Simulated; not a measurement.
Relaxation of C4H6S (intended: SMILES CC1=C[C@H]1S; torsions set: H6-C1-C2-C4 = 60 deg, C2-C4-S5-H11 = -120 deg). Method: PBE-D3(BJ)/def2-TZVP, restricted.

Input:
```yaml
crystal:
  periodic: [false, false, false]
  atoms:
    - { symbol: C, position_ang: [1.6952, -0.2447, -0.5404] }
    - { symbol: C, position_ang: [0.3604, 0.1443, -0.0071] }
    - { symbol: C, position_ang: [-0.7422, 1.0859, 0.0795] }
    - { symbol: C, position_ang: [-0.7639, -0.1246, 0.7801] }
    - { symbol: S, position_ang: [-1.8668, -1.3552, 0.0314] }
    - { symbol: H, position_ang: [1.6028, -1.1908, -1.1123] }
    - { symbol: H, position_ang: [2.4019, -0.3893, 0.3024] }
    - { symbol: H, position_ang: [2.0747, 0.5556, -1.2083] }
    - { symbol: H, position_ang: [-1.2038, 2.0275, -0.1961] }
    - { symbol: H, position_ang: [-0.6145, -0.059, 1.8774] }
    - { symbol: H, position_ang: [-2.9439, -0.4498, -0.0067] }
basis:
  gaussian: { orbitals: def2-TZVP }
hamiltonian:
  xc: pbe
  dispersion: d3bj
magnetization:
  spin_polarized: false
relax:
  f_tol: 0.004
  max_steps: 150
  escape_saddle: false
```

Output:

```
[...]
mean field: 0.84 GiB planned
mean field -15070.37805280 eV, -553.8261783714 hartree, gradient 1.2e-5 eV, S^2 0.000000; 0 other end points of the search recorded, 0 dependent functions left out
the calculation of the forces begins
reference -15070.37809545 eV, -553.8261799386 hartree; 23, 23 occupied and 174, 174 virtual orbitals, 1245 factors
relax step   4: F+E_penalty+E_count = -15070.61609124 eV  Δ(F+E_penalty+E_count) = -2.909e-2 eV  max|allowed force component| = 2.142e-1 eV/Å  Δτ_max = 0.0301 Å  (33 SCF iters, accepted)
these checks for a lower state are left out or cut short: starts, cluster_reference, orbital_swaps, neighbouring_geometries, increment
integrals: 0.11 GiB planned
1245 factors; their error is unknown
mean field: 0.84 GiB planned
mean field -15070.38232170 eV, -553.8263352504 hartree, gradient 1.2e-5 eV, S^2 0.000000; 0 other end points of the search recorded, 0 dependent functions left out
the calculation of the forces begins
reference -15070.38236437 eV, -553.8263368184 hartree; 23, 23 occupied and 174, 174 virtual orbitals, 1245 factors
relax step   5: F+E_penalty+E_count = -15070.62061555 eV  Δ(F+E_penalty+E_count) = -4.524e-3 eV  max|allowed force component| = 1.268e-1 eV/Å  Δτ_max = 0.0320 Å  (32 SCF iters, accepted)
these checks for a lower state are left out or cut short: starts, cluster_reference, orbital_swaps, neighbouring_geometries, increment
integrals: 0.11 GiB planned
1245 factors; their error is unknown
mean field: 0.84 GiB planned
mean field -15070.38368988 eV, -553.8263855300 hartree, gradient 1.3e-5 eV, S^2 0.000000; 0 other end points of the search recorded, 0 dependent functions left out
the calculation of the forces begins
reference -15070.38373263 eV, -553.8263871013 hartree; 23, 23 occupied and 174, 174 virtual orbitals, 1245 factors
relax step   6: F+E_penalty+E_count = -15070.62264043 eV  Δ(F+E_penalty+E_count) = -2.025e-3 eV  max|allowed force component| = 3.819e-1 eV/Å  Δτ_max = 0.1464 Å  (31 SCF iters, accepted)
these checks for a lower state are left out or cut short: starts, cluster_reference, orbital_swaps, neighbouring_geometries, increment
integrals: 0.11 GiB planned
1245 factors; their error is unknown
mean field: 0.84 GiB planned
mean field evaluation 64: about -15070.3873 eV, gradient 1.2e-5 eV
mean field -15070.38732085 eV, -553.8265189659 hartree, gradient 1.2e-5 eV, S^2 0.000000; 0 other end points of the search recorded, 0 dependent functions left out
the calculation of the forces begins
reference -15070.38736361 eV, -553.8265205371 hartree; 23, 23 occupied and 174, 174 virtual orbitals, 1245 factors
relax step   7: F+E_penalty+E_count = -15070.62587987 eV  Δ(F+E_penalty+E_count) = -3.239e-3 eV  max|allowed force component| = 1.130e-1 eV/Å  Δτ_max = 0.0905 Å  (33 SCF iters, accepted)
these checks for a lower state are left out or cut short: starts, cluster_reference, orbital_swaps, neighbouring_geometries, increment
integrals: 0.11 GiB planned
1245 factors; their error is unknown
mean field: 0.84 GiB planned
mean field -15070.38950802 eV, -553.8265993430 hartree, gradient 1.2e-5 eV, S^2 0.000000; 0 other end points of the search recorded, 0 dependent functions left out
the calculation of the forces begins
reference -15070.38955068 eV, -553.8266009104 hartree; 23, 23 occupied and 174, 174 virtual orbitals, 1245 factors
relax step   8: F+E_penalty+E_count = -15070.62830303 eV  Δ(F+E_penalty+E_count) = -2.423e-3 eV  max|allowed force component| = 6.064e-2 eV/Å  Δτ_max = 0.0236 Å  (34 SCF iters, accepted)
these checks for a lower state are left out or cut short: starts, cluster_reference, orbital_swaps, neighbouring_geometries, increment
integrals: 0.11 GiB planned
1245 factors; their error is unknown
mean field: 0.84 GiB planned
mean field -15070.39003113 eV, -553.8266185666 hartree, gradient 1.2e-5 eV, S^2 0.000000; 0 other end points of the search recorded, 0 dependent functions left out
the calculation of the forces begins
reference -15070.39007375 eV, -553.8266201330 hartree; 23, 23 occupied and 174, 174 virtual orbitals, 1245 factors
relax step   9: F+E_penalty+E_count = -15070.62866301 eV  Δ(F+E_penalty+E_count) = -3.600e-4 eV  max|allowed force component| = 3.289e-2 eV/Å  Δτ_max = 0.0129 Å  (34 SCF iters, accepted)
these checks for a lower state are left out or cut short: starts, cluster_reference, orbital_swaps, neighbouring_geometries, increment
integrals: 0.11 GiB planned
1245 factors; their error is unknown
mean field: 0.84 GiB planned
mean field -15070.39004782 eV, -553.8266191800 hartree, gradient 1.2e-5 eV, S^2 0.000000; 0 other end points of the search recorded, 0 dependent functions left out
the calculation of the forces begins
reference -15070.39009047 eV, -553.8266207473 hartree; 23, 23 occupied and 174, 174 virtual orbitals, 1245 factors
relax step  10: F+E_penalty+E_count = -15070.62868761 eV  Δ(F+E_penalty+E_count) = -2.460e-5 eV  max|allowed force component| = 8.861e-2 eV/Å  Δτ_max = 0.0260 Å  (33 SCF iters, accepted)
these checks for a lower state are left out or cut short: starts, cluster_reference, orbital_swaps, neighbouring_geometries, increment
integrals: 0.11 GiB planned
1245 factors; their error is unknown
mean field: 0.84 GiB planned
mean field -15070.39029649 eV, -553.8266283186 hartree, gradient 1.2e-5 eV, S^2 0.000000; 0 other end points of the search recorded, 0 dependent functions left out
the calculation of the forces begins
reference -15070.39033915 eV, -553.8266298863 hartree; 23, 23 occupied and 174, 174 virtual orbitals, 1245 factors
relax step  11: F+E_penalty+E_count = -15070.62890654 eV  Δ(F+E_penalty+E_count) = -2.189e-4 eV  max|allowed force component| = 9.619e-3 eV/Å  Δτ_max = 0.0073 Å  (34 SCF iters, accepted)
these checks for a lower state are left out or cut short: starts, cluster_reference, orbital_swaps, neighbouring_geometries, increment
integrals: 0.11 GiB planned
1245 factors; their error is unknown
mean field: 0.84 GiB planned
mean field evaluation 96: about -15070.3899 eV, gradient 5.4e-1 eV
mean field -15070.39035755 eV, -553.8266305625 hartree, gradient 1.2e-5 eV, S^2 0.000000; 0 other end points of the search recorded, 0 dependent functions left out
the calculation of the forces begins
reference -15070.39040023 eV, -553.8266321309 hartree; 23, 23 occupied and 174, 174 virtual orbitals, 1245 factors
relax step  12: F+E_penalty+E_count = -15070.62893025 eV  Δ(F+E_penalty+E_count) = -2.371e-5 eV  max|allowed force component| = 8.706e-3 eV/Å  Δτ_max = 0.0089 Å  (34 SCF iters, accepted)
these checks for a lower state are left out or cut short: starts, cluster_reference, orbital_swaps, neighbouring_geometries, increment
integrals: 0.11 GiB planned
1245 factors; their error is unknown
mean field: 0.85 GiB planned
mean field -15070.39039270 eV, -553.8266318541 hartree, gradient 1.2e-5 eV, S^2 0.000000; 0 other end points of the search recorded, 0 dependent functions left out
the calculation of the forces begins
reference -15070.39043540 eV, -553.8266334234 hartree; 23, 23 occupied and 174, 174 virtual orbitals, 1245 factors
relax step  13: F+E_penalty+E_count = -15070.62894019 eV  Δ(F+E_penalty+E_count) = -9.936e-6 eV  max|allowed force component| = 3.917e-3 eV/Å  Δτ_max = 0.0095 Å  (34 SCF iters, accepted)
integrals: 0.11 GiB planned
1245 factors; their error is unknown
mean field: 0.85 GiB planned
mean field evaluation 128: about -15070.3904 eV, gradient 6.0e-3 eV
mean field -15070.39039270 eV, -553.8266318541 hartree, gradient 1.2e-5 eV, S^2 0.000000; 1 other end points of the search recorded, 0 dependent functions left out
the calculation of the forces begins
reference -15070.39043540 eV, -553.8266334234 hartree; 23, 23 occupied and 174, 174 virtual orbitals, 1245 factors
Total energy: -15070.62898289 eV, -553.8353998819 hartree
Atom 0 at     1.698582    -0.191926    -0.529647 Å, force    -0.000517    -0.001416     0.000220 eV/Å
Atom 1 at     0.390289     0.300961    -0.074594 Å, force     0.003917    -0.000223    -0.001186 eV/Å
Atom 2 at    -0.558645     1.191525    -0.021623 Å, force    -0.003462     0.000139     0.001815 eV/Å
Atom 3 at    -0.836212    -0.095978     0.689325 Å, force    -0.000901    -0.000266    -0.000573 eV/Å
Atom 4 at    -1.939934    -1.373709    -0.018422 Å, force    -0.000006     0.001179     0.000635 eV/Å
Atom 5 at     1.564613    -1.091200    -1.151863 Å, force    -0.000295     0.000484     0.000225 eV/Å
Atom 6 at     2.320576    -0.489819     0.328900 Å, force    -0.000043    -0.000158    -0.000399 eV/Å
Atom 7 at     2.236198     0.565562    -1.115395 Å, force     0.000206     0.000053     0.000141 eV/Å
Atom 8 at    -0.966294     2.158596    -0.292044 Å, force     0.000114     0.000351    -0.000447 eV/Å
Atom 9 at    -0.805670    -0.152149     1.784503 Å, force    -0.000214     0.000444    -0.000025 eV/Å
Atom 10 at    -3.103602    -0.821964     0.400762 Å, force     0.001201    -0.000587    -0.000406 eV/Å
Dipole moment:     0.293000     0.334222     0.033601 e Å
```

Vibrations at the relaxed geometry, end of the output:

```
Atom 3 at    -0.836212    -0.095978     0.689325 Å, force    -0.001220    -0.000549    -0.000376 eV/Å
Atom 4 at    -1.939934    -1.373709    -0.018422 Å, force     0.000059     0.001211     0.000695 eV/Å
Atom 5 at     1.564613    -1.091200    -1.151863 Å, force    -0.000316     0.000492     0.000265 eV/Å
Atom 6 at     2.320576    -0.489819     0.328900 Å, force     0.000017    -0.000100    -0.000416 eV/Å
Atom 7 at     2.236198     0.565562    -1.115395 Å, force     0.000202     0.000055     0.000149 eV/Å
Atom 8 at    -0.966294     2.158596    -0.292044 Å, force     0.000123     0.000372    -0.000421 eV/Å
Atom 9 at    -0.805670    -0.152149     1.784503 Å, force    -0.000134     0.000391    -0.000030 eV/Å
Atom 10 at    -3.103602    -0.821963     0.400762 Å, force     0.001218    -0.000517    -0.000451 eV/Å
Dipole moment:     0.292996     0.334229     0.033595 e Å
Vibrations: 127.48 142.34 147.36 289.12 349.66 413.74 655.01 678.30 726.15 858.15 916.44 965.61 1000.32 1029.87 1055.09 1150.00 1251.91 1349.99 1420.96 1424.67 1810.57 2600.73 2964.24 3005.98 3019.67 3054.06 3204.70 cm⁻¹, zero-point energy 2.207671 eV
```

Outcome: the intended bonds are there; minimum. Another start of this set ends 25.2 kcal/mol lower at this level (C=C/C=C/S; C1). Bonds are judged by distance (1.2 times the sum of covalent radii, 1.32 for bridging hydrogen, 1.5 where pieces are held stiffly; atoms across a flat four-ring of two O, N, S or halogen bridges, and doubly bridged s-block atoms, are not joined).
